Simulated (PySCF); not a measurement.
# From orbital energies to the Hartree-Fock energy

System: H4P (SMILES [PH4+]), charge +1, singlet, at a GFN2-xTB geometry. Level: HF/def2-SVP (PySCF). Sums are taken with unrounded values, so a last digit can differ.

Occupied orbital energies (Eh, each doubly occupied): -80.24706, -7.81829, -5.71857, -5.71857, -5.71857, -1.18469, -0.84457, -0.84457, -0.84457. One-electron energy -516.49463 Eh, nuclear repulsion 24.50741 Eh.

Question: Work out the total energy, and say why twice the sum of orbital energies isn't the electronic energy.

Answer: Twice the sum of the occupied levels is -217.87891 Eh. It holds the one-electron energy once and the electron-electron energy twice, since each pair is counted from both sides: 2Σε = E1 + 2 E2. So E2 = (-217.87891 - (-516.49463))/2 = 149.30786 Eh, and E = E1 + E2 + E_nuc = -342.67936 Eh. PySCF's converged energy is -342.67936 Eh.
